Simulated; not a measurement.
All-electron atom: Cm XIII in [Hg] 5f2 6p2.

Method: scalar-relativistic Kohn-Sham, r2SCAN, spin-polarised, spherical densities, finite nucleus; open shells are filled with parallel spins first (spin-orbit coupling, left out, can overturn this in heavy ions); meta-GGA in the generalised Kohn-Sham scheme; Fermi nuclear charge, rms radius 5.8153 fm; computed with a radial shooting solver on a logarithmic mesh with Libxc functionals.

Energy parts (eV):
part                       energy
total                  -848050.96
kinetic                1015111.84
electron-nucleus      -2145492.45
Hartree                 295997.68
exchange-correlation    -13668.03

Orbitals (lengths in bohr, moments of r in powers of bohr; r(90%) holds 90 % of the orbital's charge):
[
 {"orbital": "1s up", "occ.": "1", "eigenvalue (eV)": "-129048.0", "r(90%)": "0.0238"},
 {"orbital": "1s down", "occ.": "1", "eigenvalue (eV)": "-129047.7", "r(90%)": "0.0238"},
 {"orbital": "2s up", "occ.": "1", "eigenvalue (eV)": "-24738.25", "r(90%)": "0.0841"},
 {"orbital": "2s down", "occ.": "1", "eigenvalue (eV)": "-24738.20", "r(90%)": "0.0841"},
 {"orbital": "2p up", "occ.": "3", "eigenvalue (eV)": "-20277.84", "r(90%)": "0.0830"},
 {"orbital": "2p down", "occ.": "3", "eigenvalue (eV)": "-20277.70", "r(90%)": "0.0830"},
 {"orbital": "3s up", "occ.": "1", "eigenvalue (eV)": "-6504.016", "r(90%)": "0.204"},
 {"orbital": "3s down", "occ.": "1", "eigenvalue (eV)": "-6503.412", "r(90%)": "0.204"},
 {"orbital": "3p up", "occ.": "3", "eigenvalue (eV)": "-5274.264", "r(90%)": "0.215"},
 {"orbital": "3p down", "occ.": "3", "eigenvalue (eV)": "-5273.612", "r(90%)": "0.215"},
 {"orbital": "3d up", "occ.": "5", "eigenvalue (eV)": "-4271.762", "r(90%)": "0.203"},
 {"orbital": "3d down", "occ.": "5", "eigenvalue (eV)": "-4271.231", "r(90%)": "0.203"},
 {"orbital": "4s up", "occ.": "1", "eigenvalue (eV)": "-1860.330", "r(90%)": "0.427"},
 {"orbital": "4s down", "occ.": "1", "eigenvalue (eV)": "-1859.890", "r(90%)": "0.427"},
 {"orbital": "4p up", "occ.": "3", "eigenvalue (eV)": "-1457.653", "r(90%)": "0.466"},
 {"orbital": "4p down", "occ.": "3", "eigenvalue (eV)": "-1457.301", "r(90%)": "0.466"},
 {"orbital": "4d up", "occ.": "5", "eigenvalue (eV)": "-1074.124", "r(90%)": "0.494"},
 {"orbital": "4d down", "occ.": "5", "eigenvalue (eV)": "-1073.699", "r(90%)": "0.494"},
 {"orbital": "4f up", "occ.": "7", "eigenvalue (eV)": "-677.6851", "r(90%)": "0.503"},
 {"orbital": "4f down", "occ.": "7", "eigenvalue (eV)": "-677.0149", "r(90%)": "0.503"},
 {"orbital": "5s up", "occ.": "1", "eigenvalue (eV)": "-578.4628", "r(90%)": "0.860"},
 {"orbital": "5s down", "occ.": "1", "eigenvalue (eV)": "-576.4495", "r(90%)": "0.859"},
 {"orbital": "5p up", "occ.": "3", "eigenvalue (eV)": "-450.0863", "r(90%)": "0.969"},
 {"orbital": "5p down", "occ.": "3", "eigenvalue (eV)": "-447.7202", "r(90%)": "0.967"},
 {"orbital": "5d up", "occ.": "5", "eigenvalue (eV)": "-318.3046", "r(90%)": "1.12"},
 {"orbital": "5d down", "occ.": "5", "eigenvalue (eV)": "-315.4088", "r(90%)": "1.12"},
 {"orbital": "6s up", "occ.": "1", "eigenvalue (eV)": "-232.3802", "r(90%)": "1.67"},
 {"orbital": "6s down", "occ.": "1", "eigenvalue (eV)": "-226.7025", "r(90%)": "1.66"},
 {"orbital": "5f up", "occ.": "2", "eigenvalue (eV)": "-191.3140", "r(90%)": "1.43"},
 {"orbital": "6p up", "occ.": "2", "eigenvalue (eV)": "-190.8440", "r(90%)": "1.89"},
 {"orbital": "5f down", "occ.": "0", "eigenvalue (eV)": "-187.3148", "r(90%)": "1.41"},
 {"orbital": "6p down", "occ.": "0", "eigenvalue (eV)": "-184.6983", "r(90%)": "1.89"},
 {"orbital": "6d up", "occ.": "0", "eigenvalue (eV)": "-145.1905", "r(90%)": "2.21"},
 {"orbital": "6d down", "occ.": "0", "eigenvalue (eV)": "-139.4466", "r(90%)": "2.21"},
 {"orbital": "7s up", "occ.": "0", "eigenvalue (eV)": "-121.6214", "r(90%)": "2.86"},
 {"orbital": "7s down", "occ.": "0", "eigenvalue (eV)": "-116.9140", "r(90%)": "2.82"},
 {"orbital": "7p up", "occ.": "0", "eigenvalue (eV)": "-103.9684", "r(90%)": "3.23"},
 {"orbital": "6f up", "occ.": "0", "eigenvalue (eV)": "-100.2568", "r(90%)": "2.85"},
 {"orbital": "6f down", "occ.": "0", "eigenvalue (eV)": "-94.7921", "r(90%)": "2.80"}
]

The highest occupied level is 6p up at -190.84 eV. The electron density at the nucleus is 9.649e+06 e/bohr^3 (large components only).

The run behind this took 0.32 s on one thread (processor not recorded).
